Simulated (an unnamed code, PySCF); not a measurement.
Another site gives an ion 54034.45 eV lower (`O=[CH][GeH3]`) at the level PBE-D3(BJ)/def2-TZVP // TPSSh-D3(BJ)/def2-TZVP (PySCF).

Calculation: frozen-core CCSD(T)/cc-pVTZ // TPSSh-D3(BJ)/def2-TZVP in the unnamed code.

Unnamed-code input:
```yaml
crystal:
  periodic: [false, false, false]
  atoms:
    - { symbol: C, position_ang: [2.010836, 0.011835, -0.078836] }
    - { symbol: N, position_ang: [0.833866, 0.027475, -0.032962] }
    - { symbol: C, position_ang: [-0.567504, -0.032394, 0.02485] }
    - { symbol: O, position_ang: [-1.259383, 0.941223, 0.021069] }
    - { symbol: H, position_ang: [-0.933028, -1.066507, 0.073616] }
basis:
  gaussian: { orbitals: cc-pVTZ }
correlation:
  method: ccsd_t
```

Output:

```
Functional definition: HF
804 factors; integrals over basis functions are off by at most 1.3e-3 eV
mean field evaluation 1: about -5593.1501 eV, gradient 3.8e1 eV
mean field evaluation 2: about -5593.1541 eV, gradient 3.8e1 eV
mean field evaluation 4: about -5596.0368 eV, gradient 3.9e0 eV
mean field evaluation 8: about -5596.0997 eV, gradient 5.7e-1 eV
mean field evaluation 16: about -5594.8315 eV, gradient 2.8e1 eV
mean field -5596.10209432 eV, -205.6529587919 hartree, gradient 5.1e-6 eV, S^2 0.000000; 0 other end points of the search recorded, 0 dependent functions left out
4 core orbitals not correlated
reference -5596.10209432 eV, -205.6529587919 hartree; 10, 10 occupied and 120, 120 virtual orbitals, 804 factors
second order -19.11599736 eV of doubles, -0.00000000 eV of singles
cycle   1  -18.58830968 eV  change    5.3e-1 eV  update   1.2e-1
cycle   2  -19.19154448 eV  change   -6.0e-1 eV  update   4.0e-2
cycle   3  -19.34296506 eV  change   -1.5e-1 eV  update   2.0e-2
cycle   4  -19.32569344 eV  change    1.7e-2 eV  update   5.2e-3
cycle   5  -19.32356938 eV  change    2.1e-3 eV  update   2.5e-3
cycle   6  -19.32587946 eV  change   -2.3e-3 eV  update   8.6e-4
cycle   7  -19.32566963 eV  change    2.1e-4 eV  update   3.5e-4
cycle   8  -19.32551120 eV  change    1.6e-4 eV  update   1.3e-4
cycle   9  -19.32553933 eV  change   -2.8e-5 eV  update   4.6e-5
cycle  10  -19.32553886 eV  change    4.7e-7 eV  update   1.8e-5
perturbative correction -0.97879236 eV, -0.0359699559 hartree
Total energy: -5616.40642554 eV, -206.3991292016 hartree
```

Cost: roughly 16 core-seconds.
